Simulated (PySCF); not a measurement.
Ligand series L-Cu-X. Gas-phase values, no solvent. One relaxed conformer stands for each flexible species; it need not be the lowest. Multiplicities are imposed; where one is given, others were not computed.

All values below come from TPSSh-D3(BJ)/def2-TZVP // TPSS-D3(BJ)/def2-SVP run with PySCF 2.14.0. All candidates: neutral, multiplicity 1. 

```
Quantity         Result
-------------  --------
LUMO           -2.87 eV
HOMO           -6.50 eV
HOMO–LUMO gap   3.63 eV
```

Problem. Identify which member has these values.
A. [Cu(NH3)(CN)]
B. [Cu(C2H4)(H)]
C. [Cu(CO)(H)]
D. [Cu(CO)(CN)]

Solution. C, [Cu(CO)(H)]. The others give [Cu(CO)(CN)]: -3.60 eV, -7.82 eV, 4.22 eV; [Cu(C2H4)(H)]: -2.21 eV, -5.79 eV, 3.58 eV; [Cu(NH3)(CN)]: -1.36 eV, -6.28 eV, 4.92 eV
